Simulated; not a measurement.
Results of a calculation; reference values are marked as such.
The fermium ion Fm+ inside a hard spherical wall (all orbitals vanish at R), configuration held at [Rn] 5f12 7s1 and not refilled when levels cross. Code: a radial shooting solver on a logarithmic mesh with Libxc functionals. Model: scalar-relativistic Kohn-Sham, PBE, spin-polarised, spherical densities, finite nucleus; open shells are filled with parallel spins first (spin-orbit coupling, left out, can overturn this in heavy ions); Fermi nuclear charge, rms radius 5.89 fm (estimated from 0.836 A^(1/3) + 0.57 fm). Eigenvalues in eV for spin up, with the zero of energy where the potential of the charges vanishes at infinity; a dash marks a level that is unbound or too diffuse for the functional's potential to be trusted. A positive occupied level is held by the wall or, in an anion where self-interaction has pushed it up, behind a barrier. The pressure on the wall is -dE/dV.

R (bohr),E (hartree),kinetic (hartree),e(6s),e(6p),e(5f),e(7s),"e(6d, empty)","e(7p, empty)",pressure (GPa)
free,-34692.5182,42386.531,-67.125,-32.144,-12.349,-9.913,-6.572,-5.410,0
15,-34692.5182,42386.531,-67.125,-32.144,-12.349,-9.913,-6.572,-5.409,< 0.0001
12,-34692.5182,42386.531,-67.124,-32.143,-12.348,-9.912,-6.570,-5.395,0.000192
10,-34692.5181,42386.533,-67.115,-32.134,-12.339,-9.903,-6.557,-5.312,0.00479
7,-34692.5104,42386.602,-66.873,-31.903,-12.101,-9.572,-6.236,-4.110,0.463
6,-34692.4916,42386.727,-66.524,-31.576,-11.754,-8.912,-5.725,-2.419,2.11
3.5,-34691.7356,42390.645,-61.058,-26.432,-5.848,7.641,3.631,25.976,249
2.5,-34687.2172,42411.536,-44.732,-7.543,12.910,65.988,33.639,104.50,4330
2,-34675.3426,42460.115,-15.325,30.721,43.289,171.03,88.794,231.97,25500

Timing: 9 timed runs behind this took 0.32 to 0.41 s of wall time each (median 0.39 s), on one thread (processor not recorded).
